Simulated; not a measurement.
A set of 12 reactions (redistribution), with CCSD(T)/CBS values in kJ/mol:

| reaction | ΔE |
| --- | --- |
| `[SiH3][O][AlH][SiH3]` + `OC(=S)OC[SiH3]` → `[SiH3]C[O][AlH][SiH3]` + `OC(=S)O[SiH3]` | 25.0 |
| `[CH3][GeH]([SiH3])[SH]` + `[NH2][GeH]([OH])[F]` → `[CH3][GeH]([NH2])[SH]` + `[OH][GeH]([F])[SiH3]` | 23.3 |
| `C[Si](F)(Cl)[SeH]` + `[CH3][Ga]([CH3])[F]` → `[CH3][Ga]([CH3])[SeH]` + `C[Si](F)(F)Cl` | -103.2 |
| `N[Si](F)(F)F` + `B[Se]C=C` → `C=C[Se][Si](F)(F)F` + `BN` | -21.3 |
| `CC[Si](N)(N)F` + `C[NH][AlH][OH]` → `CC[Si](N)(O)F` + `C[NH][AlH][NH2]` | 2.1 |
| `C[O][Sn]([F])([F])[GeH3]` + `BCO` → `C[O][Sn]([OH])([F])[F]` + `B[CH2][GeH3]` | -58.7 |
| `[NH2][Hf]([OH])([OH])[OH]` + `F[CH]([GeH3])Br` → `[OH][Hf]([OH])([OH])[Br]` + `N[CH](F)[GeH3]` | -131.4 |
| `OB[Si](F)([SiH3])Cl` + `O[SiH](F)F` → `OB[SiH](O)F` + `F[Si](F)([SiH3])Cl` | 21.3 |
| `F[SiH]1[SiH2]S1` + `[CH3][Ga]([CH3])[OH]` → `O[SiH]1[SiH2]S1` + `[CH3][Ga]([CH3])[F]` | -1.0 |
| `N[Si](F)(F)F` + `[NH2][GeH2][SiH2]O` → `[NH2][GeH2][Si](N)(F)F` + `O[SiH2]F` | 12.6 |
| `C[SiH](Cl)N[SiH2]Cl` + `BO[SiH](F)C=C` → `C=C[SiH](Cl)N[SiH2]Cl` + `BO[SiH](C)F` | -0.3 |
| `O=C[SiH2][SiH3]` + `FCO[SiH3]` → `O=C[SiH2]O[SiH3]` + `FC[SiH3]` | -138.4 |

Computed with an electronic-structure code on PBE0-D4/def2-TZVP structures; ΔE is electronic, products minus reactants. CCSD(T)/CBS is the MP2 limit (def2-TZVPP, def2-QZVPP) plus CCSD(T) − MP2 in def2-TZVPP, frozen cores. This one scheme is used for every species. DFT in def2-TZVPP. B3LYP here is the variant with VWN-RPA as its local correlation; programs differ in this. def2 core potentials past Kr. For Br, Ga, Ge, Hf, Se, Sn outer-core shells are correlated without core-valence functions, which leaves a few kJ/mol of doubt a bond. Scalar relativity is left out up to krypton. Each species was taken in one conformer, which may not be the lowest. Close contacts that the SMILES don't draw, and that count in the energies: O···B 1.68 Å in `BCO`.

(1) Give the mean, mean absolute and largest difference (level minus CCSD(T)/CBS, kJ/mol) for: PBE-D4, r2SCAN-D4, PBE0-D4, B3LYP-D4, ωB97M-V, B2PLYP, PBE, r2SCAN, B3LYP, HF/def2-TZVPP, MP2/def2-TZVPP, SCS-MP2/def2-TZVPP, HF/def2-QZVPP, CCSD/CBS(def2). (Best estimate.)

The largest T1 diagnostic in the set is 0.016, for `OC(=S)O[SiH3]` (customary mark 0.02).

CCSD(T)/CBS is a level of theory with its own doubt, and the functionals carry their triple-zeta basis error, so these figures describe this set and don't rank the functionals.

## Answers

(1) The program gave:
```
             level  mean  mean absolute  largest
            PBE-D4   3.7            9.2     31.4
         r2SCAN-D4   1.3            4.3     13.4
           PBE0-D4   1.9            6.6     22.2
          B3LYP-D4  -0.1            4.4     15.0
           ωB97M-V  -0.8            3.9     14.3
            B2PLYP   0.0            2.5      7.2
               PBE   4.3            8.7     33.6
            r2SCAN   1.5            4.2     13.7
             B3LYP   0.9            4.8     16.8
     HF/def2-TZVPP  -5.3            9.1    -25.5
    MP2/def2-TZVPP  -0.6            1.8     -4.8
SCS-MP2/def2-TZVPP  -1.1            1.9     -6.3
     HF/def2-QZVPP  -5.5            9.7    -24.1
    CCSD/CBS(def2)  -0.7            1.4     -3.6
```

Wall times of runs on species here (6 to 15 atoms): PBE-D4/def2-TZVPP single point (46 runs), 0.7 to 15 s each on 2 to 4 threads, plus one NVIDIA H100 GPU for 8 of the runs; B3LYP-D4/def2-TZVPP single point (46 runs), 0.8 to 15 s each on 2 to 4 threads, plus one NVIDIA H100 GPU for 8 of the runs; B97M-V/def2-TZVPP single point (27 runs), 1.8 to 20 s each on 2 to 4 threads, plus one NVIDIA H100 GPU for one of the runs; MP2/def2-QZVPP single point (44 runs), 4.2 to 46 s each on 2 to 4 threads, plus one NVIDIA H100 GPU for 9 of the runs; CCSD(T)/def2-QZVPP single point (2 runs), 18 to 52 s each on 2 threads, plus one NVIDIA H100 GPU for one of the runs; PBE0-D4/def2-TZVP vibrational analysis (27 runs), 9 s to 5.4 min each on 2 to 4 threads, plus one NVIDIA H100 GPU for 2 of the runs. They ran on various AMD EPYC, Arm Neoverse and Intel Xeon processors (where recorded). Some hosts and some GPUs were shared with other jobs. The program was a development build.
